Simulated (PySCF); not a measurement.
N₂ (SMILES N#N), singlet, at a GFN2-xTB geometry.

Here is a job for PySCF.
```python
from pyscf import gto, scf, dft

mol = gto.M(
    atom='''
N    -0.000000   -0.000000   -0.549110
N     0.000000    0.000000    0.549110
''',
    basis='def2-svp',
    charge=0,
    spin=0,
    verbose=4,
)

mf = dft.RKS(mol)
mf.xc = 'b3lyp'
mf.kernel()
```

Task: Estimate the Mulliken (on the basis functions themselves) charges in atom order that B3LYP/def2-SVP in PySCF returns for this input.

Result: N1 0.00, N2 0.00

Task: What is the computed number of basis functions (B3LYP/def2-SVP)?

Result: 28

Task: What is the computed total energy (B3LYP/def2-SVP)?

Result: -109.439208 Ha

Task: What is the computed dipole moment (B3LYP/def2-SVP)?

Result: 0.00 D

Task: Predict the HOMO energy from B3LYP/def2-SVP.

Result: -11.71 eV

Task: What nuclear repulsion energy does B3LYP/def2-SVP give?

Result: 23.6106 Eh
